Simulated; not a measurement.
Rg0.75+, configuration [Rn] 5f(5/2: 6, 7/2: 7.25) 6d10 7s1 (fractional occupations, a model configuration). All-electron calculation, Dirac Kohn-Sham, BLYP, spin-unpolarised, spherical densities, finite nucleus; Fermi nuclear charge, rms radius 6.05 fm (estimated from 0.836 A^(1/3) + 0.57 fm). Program: a radial shooting solver on a logarithmic mesh with Libxc functionals.

Normalised radial functions P(r) = r R(r) (large component), r in bohr:

```
   r/bohr * 5f7/2, o 7s1/2, + 6d5/2 (the largest magnitude, 1.3, reaches the edge; | marks zero, & curves that meet)
 0.001817                             &o
 0.002133                             &o
 0.002483                             &o
 0.002914                             &o
 0.003392                             &o
 0.003949                             &o
 0.004634                             &o
 0.005395                             &o
  0.00628                             &o
  0.00737                             &o
  0.00858                             &
  0.01007                             &
  0.01172                             &
  0.01365                            o&
  0.01601                            o&
  0.01864                           o *+
  0.02188                           o *+
  0.02547                           o *+
  0.02965                           o * +
  0.03479                            o|*+
   0.0405                            o|* +
  0.04715                             o *+
  0.05533                             |o *+
  0.06442                             | o &
  0.07559                             |  o+*
    0.088                             |  o+  *
   0.1025                             | &       *
   0.1202                             &           *
     0.14                           & |             *
   0.1629                         +o  |              *
   0.1912                       + o   |              *
   0.2226                       +   o |            *
   0.2612                         +   o       *
   0.3041                            +|* o
    0.354                      *      |  + o
   0.4155             *               |    o +
   0.4837       *                     | o      +
   0.5676   *                       o |      +
   0.6608  *                    o     |   +
   0.7692    *                o     + |
   0.9027        *            + o     |
    1.051             *  +          o |
    1.223             +    *          |  o
    1.436            +         *      |        o
    1.671            +            *   |            o
    1.961              +            * |              o
    2.283                 +          *|              o
    2.658                    +        *             o
    3.119                       +     *          o
    3.631                         +   *       o
    4.228                          +  *    o
    4.961                            +*  o
    5.776                            +*o
    6.778                             &o
     7.89                             &
```

5f7/2: eigenvalue -71.915 eV, 1 radial node at r = 0.309 bohr, <r> = 0.734 bohr, 90 % of the charge inside 1.11 bohr. 7s1/2: eigenvalue -14.898 eV, 6 radial nodes at r = 0.0104, 0.0455, 0.119, 0.256, 0.520, 1.12 bohr, <r> = 2.44 bohr, 90 % of the charge inside 3.56 bohr. 6d5/2: eigenvalue -13.064 eV, 3 radial nodes at r = 0.123, 0.312, 0.735 bohr, <r> = 1.82 bohr, 90 % of the charge inside 2.77 bohr.

Run time: the calculation behind this took 0.19 s of wall time on one thread (processor not recorded).
